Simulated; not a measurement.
The mendelevium ion Md3+, 98 electrons, occupied as [Rn] 5f12 (the NIST ground configuration).

All-electron calculation, Dirac Kohn-Sham, PBE, spin-unpolarised, spherical densities, point nucleus; open shells fill j = l - 1/2 first. Program: a radial shooting solver on a logarithmic mesh with Libxc functionals.

Energy parts (hartree):
part                       energy
total                 -35856.3725
kinetic                46885.0262
electron-nucleus      -95245.8715
Hartree                13076.3183
exchange-correlation    -571.8455

Orbitals (lengths in bohr, moments of r in powers of bohr; r(90%) holds 90 % of the orbital's charge):
\begin{tabular}{lrrrrrr}
orbital & occ. & eigenvalue (hartree) & r(90%) & <r^2> & <r^4> & <r> \\ \hline
1s1/2 & 2 & -5375.428 & 0.0221 & 0.0001977 & 1.161e-07 & 0.01177 \\
2s1/2 & 2 & -1042.224 & 0.0775 & 0.002867 & 0.00001496 & 0.04853 \\
2p1/2 & 2 & -1007.176 & 0.0665 & 0.001932 & 8.313e-06 & 0.03875 \\
2p3/2 & 4 & -780.4275 & 0.0819 & 0.003089 & 0.00001881 & 0.05031 \\
3s1/2 & 2 & -271.3651 & 0.188 & 0.01867 & 0.0005327 & 0.1271 \\
3p1/2 & 2 & -255.5847 & 0.181 & 0.01662 & 0.0004446 & 0.1188 \\
3p3/2 & 4 & -202.0595 & 0.209 & 0.02264 & 0.0008033 & 0.1395 \\
3d3/2 & 4 & -178.3307 & 0.186 & 0.01678 & 0.0004958 & 0.1196 \\
3d5/2 & 6 & -168.1537 & 0.194 & 0.01835 & 0.0005825 & 0.1255 \\
4s1/2 & 2 & -73.49330 & 0.393 & 0.08501 & 0.01034 & 0.2741 \\
4p1/2 & 2 & -66.22251 & 0.393 & 0.08389 & 0.01030 & 0.2712 \\
4p3/2 & 4 & -51.62622 & 0.448 & 0.1094 & 0.01736 & 0.3103 \\
4d3/2 & 4 & -40.46966 & 0.449 & 0.1062 & 0.01726 & 0.3037 \\
4d5/2 & 6 & -37.90013 & 0.464 & 0.1139 & 0.01977 & 0.3148 \\
4f5/2 & 6 & -23.19893 & 0.456 & 0.1025 & 0.01816 & 0.2971 \\
4f7/2 & 8 & -22.48090 & 0.463 & 0.1060 & 0.01936 & 0.3024 \\
5s1/2 & 2 & -17.78318 & 0.783 & 0.3457 & 0.1668 & 0.5558 \\
5p1/2 & 2 & -14.77934 & 0.813 & 0.3682 & 0.1923 & 0.5723 \\
5p3/2 & 4 & -10.96627 & 0.929 & 0.4808 & 0.3288 & 0.6543 \\
5d3/2 & 4 & -6.64952 & 1.03 & 0.5777 & 0.5001 & 0.7132 \\
5d5/2 & 6 & -6.08804 & 1.08 & 0.6236 & 0.5843 & 0.7409 \\
5f5/2 & 6 & -1.34467 & 1.62 & 1.260 & 3.196 & 1.021 \\
5f7/2 & 6 & -1.26143 & 1.67 & 1.344 & 3.696 & 1.053 \\
6s1/2 & 2 & -3.35683 & 1.73 & 1.654 & 3.923 & 1.217 \\
6p1/2 & 2 & -2.44973 & 1.94 & 2.035 & 6.122 & 1.346 \\
6p3/2 & 4 & -1.83709 & 2.31 & 2.874 & 12.28 & 1.600 \\
6d3/2 & 0 & -0.89063 & 3.33 & 5.706 & 51.88 & 2.237 \\
6d5/2 & 0 & -0.84770 & 3.48 & 6.240 & 61.61 & 2.341 \\
7s1/2 & 0 & -0.91368 & 4.08 & 9.270 & 120.6 & 2.891 \\
7p1/2 & 0 & -0.71006 & 4.71 & 12.29 & 213.3 & 3.327 \\
7p3/2 & 0 & -0.61170 & 5.32 & 15.81 & 350.6 & 3.772 \\
\end{tabular}

The highest occupied level is 5f7/2 at -34.325 eV. The density falls to 0.001 e/bohr^3 at r = 3.30 bohr.

Timing: the run behind this needed 0.34 s (wall time) on one thread (processor not recorded).
